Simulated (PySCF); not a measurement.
Spin–spin coupling constants

Molfile (atoms numbered from 1):
```
C5H9FO
     RDKit          3D

 16 15  0  0  0  0  0  0  0  0999 V2000
    0.1340    1.3019   -0.8050 C   0  0  0  0  0  0  0  0  0  0  0  0
   -0.0570    0.0395    0.0348 C   0  0  0  0  0  0  0  0  0  0  0  0
   -0.4380   -1.1516   -0.8546 C   0  0  0  0  0  0  0  0  0  0  0  0
    1.2162   -0.2816    0.8293 C   0  0  0  0  0  0  0  0  0  0  0  0
   -1.1766    0.2732    1.0117 C   0  0  0  0  0  0  0  0  0  0  0  0
   -1.8579    1.2214    1.1776 O   0  0  0  0  0  0  0  0  0  0  0  0
   -1.3864   -0.8275    1.7998 F   0  0  0  0  0  0  0  0  0  0  0  0
    0.3892    2.1471   -0.1707 H   0  0  0  0  0  0  0  0  0  0  0  0
    0.9333    1.1509   -1.5255 H   0  0  0  0  0  0  0  0  0  0  0  0
   -0.7801    1.5445   -1.3410 H   0  0  0  0  0  0  0  0  0  0  0  0
    0.3678   -1.3509   -1.5565 H   0  0  0  0  0  0  0  0  0  0  0  0
   -1.3432   -0.9358   -1.4180 H   0  0  0  0  0  0  0  0  0  0  0  0
   -0.6063   -2.0429   -0.2547 H   0  0  0  0  0  0  0  0  0  0  0  0
    1.4771    0.5469    1.4843 H   0  0  0  0  0  0  0  0  0  0  0  0
    1.0786   -1.1742    1.4348 H   0  0  0  0  0  0  0  0  0  0  0  0
    2.0417   -0.4518    0.1424 H   0  0  0  0  0  0  0  0  0  0  0  0
  1  2  1  0
  2  3  1  0
  2  4  1  0
  2  5  1  0
  5  6  2  0
  5  7  1  0
  1  8  1  0
  1  9  1  0
  1 10  1  0
  3 11  1  0
  3 12  1  0
  3 13  1  0
  4 14  1  0
  4 15  1  0
  4 16  1  0
M  END
```

Indirect spin–spin couplings were computed at B3LYP/pcJ-1 (spin–dipole term only in couplings to heteroatoms) (PySCF) on a GFN2-xTB structure, for the isolated molecule, without vibrational or relativistic corrections. Couplings are averaged over pairs made equivalent by symmetry, fast rotation or ring inversion, so a value needn't be that of the named pair in this geometry, while other rotamers aren't included; one pair stands for each set, and the list holds those of at least 1.5 Hz over up to four bonds, among pairs with at least one C or F or H atom (others weren't computed). One-bond C–F couplings come out tens of Hz too large with common functionals.

Isotopes: ¹³C, ¹⁹F, ¹H, ¹⁷O. Couplings to quadrupolar nuclei such as 17O and 33S are rarely resolved in practice.

| pair | bonds | J (Hz) |
| --- | --- | --- |
| C1, C2 | 1 | ? |
| C1, H8 | 1 | 134.7 |
| C2, C5 | 1 | 63.2 |
| C5, O6 | 1 | ? |
| C5, F7 | 1 | -428.9 |
| C2, F7 | 2 | 43.9 |
| C2, H8 | 2 | -3.4 |
| O6, F7 | 2 | ? |
| H8, H9 | 2 | -13.6 |
| C1, F7 | 3 | ? |
| C1, H11 | 3 | 4.9 |
| C5, H8 | 3 | 5.3 |

Estimate the withheld couplings, with signs.

Results:


- ¹J(C1,C2) = 34.4 Hz (mean over equivalent pairs that range from 33.1 to 36.7 Hz in this conformer)
- ¹J(C5,O6) = 25.7 Hz (bond length 1.179 Å)
- ²J(O6,F7) = 63.3 Hz (angle at C5 118°)
- ³J(C1,F7) = -1.7 Hz (mean over equivalent pairs that range from -2.5 to -0.2 Hz in this conformer)

Timing: the B3LYP/pcJ-1 indirect spin-spin coupling run behind this (16 atoms in its input) needed 80 s of wall time on one thread (processor not recorded).
